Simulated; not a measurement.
Values are calculated unless marked as measured or tabulated.
Se, configuration [Ar] 3d10 4s1 4p4 4d1 (not the ground configuration). Level of theory: scalar-relativistic Kohn-Sham, r2SCAN, spin-unpolarised, spherical densities, finite nucleus; meta-GGA in the generalised Kohn-Sham scheme; Fermi nuclear charge, rms radius 4.14 fm (a radial shooting solver on a logarithmic mesh with Libxc functionals).

Normalised radial functions P(r) = r R(r), r in bohr:

r,2p,3d
0.002037,0.0056,0.0000
0.002783,0.0099,0.0000
0.003832,0.0178,0.0000
0.005235,0.0315,0.0001
0.007209,0.0564,0.0002
0.009849,0.0988,0.0006
0.01356,0.1731,0.0014
0.01853,0.2931,0.0033
0.02552,0.4889,0.0078
0.03486,0.7743,0.0179
0.04801,1.1747,0.0404
0.06559,1.6426,0.0858
0.09032,2.1000,0.1749
0.1234,2.3491,0.3254
0.1699,2.2139,0.5590
0.2321,1.6702,0.8438
0.3197,0.9241,1.1184
0.4368,0.3563,1.2531
0.6015,0.0805,1.1607
0.8217,0.0099,0.8766
1.132,0.0005,0.5177
1.558,0.0000,0.2304
2.129,0.0000,0.0754
2.932,0.0000,0.0152
4.005,0.0000,0.0017
5.516,0.0000,0.0001
7.535,0.0000,0.0000
10.38,0.0000,0.0000
14.18,0.0000,0.0000
19.52,0.0000,0.0000
26.67,0.0000,0.0000

2p: eigenvalue -1431.7 eV, 0 radial nodes, <r> = 0.171 bohr, 90 % of the charge inside 0.279 bohr. 3d: eigenvalue -62.553 eV, 0 radial nodes, <r> = 0.628 bohr, 90 % of the charge inside 1.04 bohr.

The calculation behind this took 0.1 s of wall time on one thread (processor not recorded).
